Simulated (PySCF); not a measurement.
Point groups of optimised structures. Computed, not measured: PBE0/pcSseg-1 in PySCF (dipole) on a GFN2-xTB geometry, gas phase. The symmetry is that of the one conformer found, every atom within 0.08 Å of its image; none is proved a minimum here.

Q: `[F:1][CH2:2][c:3]1[cH:4][cH:5][cH:6][c:7]2[c:8]1[CH:9]=[CH:10][SiH2:11]2` with F1–C2–C3–C4 0°: symmetry, top, dipole?

A: Cs; asymmetric top; symmetry number 1; 2 operations, which sort the 20 atoms into 18 sets; dipole 1.50 D, in the ab plane, which is the mirror; A, B, C = 1794, 713.3, 515.2 MHz.

Q: Point group, rotor type and polarity of `[cH:1]1[cH:2][o:3][c:4](-[c:5]2[cH:6][cH:7][o:8][cH:9]2)[cH:10]1` with O3–C4–C5–C6 180°?

A: Cs; near-prolate asymmetric top; symmetry number 1; 2 operations, which sort the 16 atoms into 16 sets; dipole 1.02 D, in the ab plane, which is the mirror; A, B, C = 4722, 850.2, 720.5 MHz.

Q: Point group, rotor type and polarity of `[CH3:1][c:2]1[cH:3][p:4][cH:5][c:6]([CH3:7])[c:8]1[C:9]#[N:10]` with H–C1–C2–C3 0° (nearest H), H–C7–C6–C5 0° (nearest H)?

A: C2v; asymmetric top; symmetry number 2; 4 operations, which sort the 18 atoms into 10 sets; dipole 2.15 D, along a, the twofold axis; A, B, C = 1740, 1067, 667.0 MHz.

Q: What symmetry has `[CH2:1]=[C:2]([CH3:3])[C:4]#[C:5][C:6]#[C:7][C:8](=[O:9])[OH:10]` with C7–C8–O10–H 180°, H–C3–C2–C1 0° (nearest H)?

A: Cs; near-prolate asymmetric top; symmetry number 1; 2 operations, which sort the 16 atoms into 15 sets; dipole 3.17 D, in the ab plane, which is the mirror; heavy atoms equivalent by symmetry: none.

Q: Point group, rotor type and polarity of `[CH3:1][O:2][C:3](=[O:4])[c:5]1[p:6][cH:7][n:8][n:9]1[SiH3:10]` with C1–O2–C3–O4 0°, O2–C3–C5–P6 0°, H–C1–O2–C3 -60° (nearest H), H–Si10–N9–N8 0° (nearest H)?

A: Cs; asymmetric top; symmetry number 1; 2 operations, which sort the 17 atoms into 15 sets; dipole 2.63 D, in the ab plane, which is the mirror; A, B, C = 1359, 953.1, 566.3 MHz; heavy atoms equivalent by symmetry: none.

Time and hardware: 5 timed runs behind this (PBE0/pcSseg-1 NMR shielding; inputs of 16 to 20 atoms) took 25 to 68 s of wall time each (median 35 s), on one thread of AMD EPYC 9R45 or Arm Neoverse V1 (where recorded). Some hosts were shared with other jobs.
